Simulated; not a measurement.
Input (SVWN5/def2-TZVPD):

Input:
```yaml
crystal:
  periodic: [false, false, false]
  atoms:
    - {symbol: C, position_ang: [1.30511154, -0.19030126, 0.16000243]}
    - {symbol: C, position_ang: [0.10291222, -0.01500586, 0.01261670]}
    - {symbol: C, position_ang: [-1.21447998, 0.17708606, -0.14889130]}
    - {symbol: H, position_ang: [2.36004904, -0.34412407, 0.28933434]}
    - {symbol: H, position_ang: [-1.58759968, 1.04652208, -0.68808273]}
    - {symbol: H, position_ang: [-1.93371204, -0.53307168, 0.25638137]}
basis:
  gaussian:
    orbitals: def2-TZVPD
hamiltonian:
  xc: {name: SVWN5}
total_charge: 1
output: {forces: true}
```

End of the output:

```
mean field evaluation 2: about -3099.2918 eV, gradient 8.5e1 eV
mean field evaluation 4: about -3118.0741 eV, gradient 2.0e1 eV
mean field evaluation 8: about -3119.1951 eV, gradient 5.6e-1 eV
mean field evaluation 16: about -3119.1955 eV, gradient 3.6e-6 eV
mean field -3119.19547875 eV, -114.6283195775 hartree, gradient 4.1e-6 eV, S^2 0.000000; 0 other end points of the search recorded, 0 dependent functions left out
the calculation of the forces begins
reference -3119.19550944 eV, -114.6283207054 hartree; 10, 10 occupied and 128, 128 virtual orbitals, 675 factors
Total energy: -3119.19550944 eV, -114.6283207054 hartree
Atom 0 at     1.305112    -0.190301     0.160002 Å, force     0.023345    -0.003404     0.002862 eV/Å
Atom 1 at     0.102912    -0.015006     0.012617 Å, force    -0.721636     0.105223    -0.088470 eV/Å
Atom 2 at    -1.214480     0.177086    -0.148891 Å, force     0.652093    -0.095083     0.079944 eV/Å
Atom 3 at     2.360049    -0.344124     0.289334 Å, force     0.508980    -0.074216     0.062399 eV/Å
Atom 4 at    -1.587600     1.046522    -0.688083 Å, force    -0.155553     0.379853    -0.235314 eV/Å
Atom 5 at    -1.933712    -0.533072     0.256381 Å, force    -0.307230    -0.312373     0.178578 eV/Å
Dipole moment:    -0.080853     0.011789    -0.009912 e Å
```
